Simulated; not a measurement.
Reactions of FGeH$_{7}$Si$_{2}$ (`[F][GeH2][SiH2][SiH3]`).

Gas-phase electronic energies from the program, PBE0-D4/def2-TZVP geometries. CCSD(T)/CBS is the MP2 limit (def2-TZVPP, def2-QZVPP) plus CCSD(T) − MP2 in def2-TZVPP, frozen cores. This one scheme is used for every species. For Ge outer-core shells are correlated without core-valence functions, which leaves a few kJ/mol of doubt a bond. Scalar relativity is left out up to krypton. One conformer a species, not always the lowest.

(1) Order these by ΔE at CCSD(T)/CBS, lowest first. (Best estimate.)
A. `[F][GeH2][SiH2][SiH3]` + `[SiH3][SiH2][SiH3]` → `[SiH3][SiH2][SiH2][GeH2][SiH2][SiH3]` + H–F
B. `[F][GeH2][SiH2][SiH3]` + H₂S → `[SiH3][SiH2]S` + `[F][GeH3]`
C. `[F][GeH2][SiH2][SiH3]` + H–F → `F[SiH2][SiH3]` + `[F][GeH3]`
D. `[F][GeH2][SiH2][SiH3]` + CH₃OH → `OC[SiH2][SiH3]` + `[F][GeH3]`

Largest T1 diagnostic: 0.013, for `[SiH3][SiH2][SiH2][GeH2][SiH2][SiH3]`.

Results:

(1) C (-95.0 kJ/mol), B (-32.9 kJ/mol), A (+8.2 kJ/mol), D (+42.3 kJ/mol).

Wall-clock times of runs on species here: PBE0-D4/def2-TZVP vibrational analysis (7 runs), 1.2 s to 1.8 min each. They ran on 2 to 4 threads of Arm Neoverse V1 or Intel Xeon 6975P-C (where recorded). Some shared hosts; development build.
